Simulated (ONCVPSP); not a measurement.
**Before and after: ONCV potential for Pa (Z = 91)**

* Element: protactinium
* Generator: ONCVPSP 4.0.1
* Type: optimised norm-conserving Vanderbilt (ONCV)
* Functional: PBEsol
* Relativity: fully relativistic
* Frozen core: [Xe] 4f14 5d10
* Valence charge: 13
* Reference configuration: 5f1 6s2 6p6 6d2 7s2
* Partial waves: 6s+7s: rc 2.55 bohr, ncon 4, nbas 8, qcut 4.8 1/bohr, 2 projectors; 6p: rc 2.85 bohr, ncon 3, nbas 6, qcut 5.8 1/bohr, 3 projectors, debl 1.5 Ha; 6d: rc 3.65 bohr, ncon 5, nbas 9, qcut 4.1 1/bohr, 2 projectors, debl 0.4 Ha; 5f: rc 1.85 bohr, ncon 4, nbas 9, qcut 10.5 1/bohr, 2 projectors, debl 1 Ha
* Local potential: polynomial inside 1.20 bohr (lpopt 5, dvloc0 0 Ha)
* Core correction: none

Open shells are filled in proportion to 2j + 1.

Change: core correction polynomial model core, fcfact 0.25.

Cutoffs: the cutoffs (Ha) at which the residual kinetic energy of the hardest occupied pseudo-wave falls to 1 and 0.1 mHa per electron; they do not see the model core or the augmentation charge, which bear on the density cutoff. Errors are all-electron minus pseudo energies relative to the spin-unpolarised reference configuration.

What does the change do?

The potential gets neither clearly harder nor softer (38 Ha and 43 Ha → 38 Ha and 43 Ha); both files keep a bound ghost (s); of the 4 tests that both files solve, the error grows in 1 and shrinks in 3 by more than 15 % and 0.3 meV (median size 32.6 → 18.6 meV). A model core, the more so a compact one, raises the density cutoff, which this test does not measure.

| quantity | base | changed |
| --- | --- | --- |
| cutoff, loose | 38 Ha | 38 Ha |
| cutoff, tight | 43 Ha | 43 Ha |
| bound ghosts | s | s |
| GHOST(+) flags under 300 eV | p3/2 at 9.9 eV, d5/2 at 28.0 eV, d3/2 at 38.4 eV, p1/2 at 54.7 eV | p3/2 at 9.9 eV, d5/2 at 28.0 eV, d3/2 at 38.4 eV, p1/2 at 54.7 eV |
| error for 5f2 6s2 6p6 6d1 7s2, meV [ΔE -0.84 eV] | +24 | -19 |
| error for 5f2 6s2 6p6 6d1 7s1, meV [ΔE 5.80 eV] | +41 | -1.8 |
| error for 5f2 6s2 6p6 6d1 7s0, meV [ΔE 17.61 eV] | +61 | +18 |
| error for 5f2 6s2 6p6 6d0 7s2, meV [ΔE 4.58 eV] | -18 | -75 |
| s: phases at 2.59 bohr within 0.05 rad from the reference energy up to (Ha; the scan ends near 5) | 3.3 | 3.3 |
| p3/2: phases at 2.89 bohr within 0.05 rad from the reference energy up to (Ha; the scan ends near 5) | to the end of the scan | to the end of the scan |
| p1/2: phases at 2.89 bohr within 0.05 rad from the reference energy up to (Ha; the scan ends near 5) | to the end of the scan | to the end of the scan |
| d5/2: phases at 3.71 bohr within 0.05 rad from the reference energy up to (Ha; the scan ends near 5) | 1.0 | 1.0 |
| d3/2: phases at 3.71 bohr within 0.05 rad from the reference energy up to (Ha; the scan ends near 5) | 1.4 | 1.4 |
| f7/2: phases at 1.88 bohr within 0.05 rad from the reference energy up to (Ha; the scan ends near 5) | to the end of the scan | to the end of the scan |
| f5/2: phases at 1.88 bohr within 0.05 rad from the reference energy up to (Ha; the scan ends near 5) | to the end of the scan | to the end of the scan |

 A true bound ghost makes a file unfit for plane-wave use even where its test errors are small: the radial tests pick states by their node count and pass the ghost by.

Run times: of two timed runs behind this, the shorter needed 10 s of wall time and the longer 11 s, on one thread (processor not recorded).
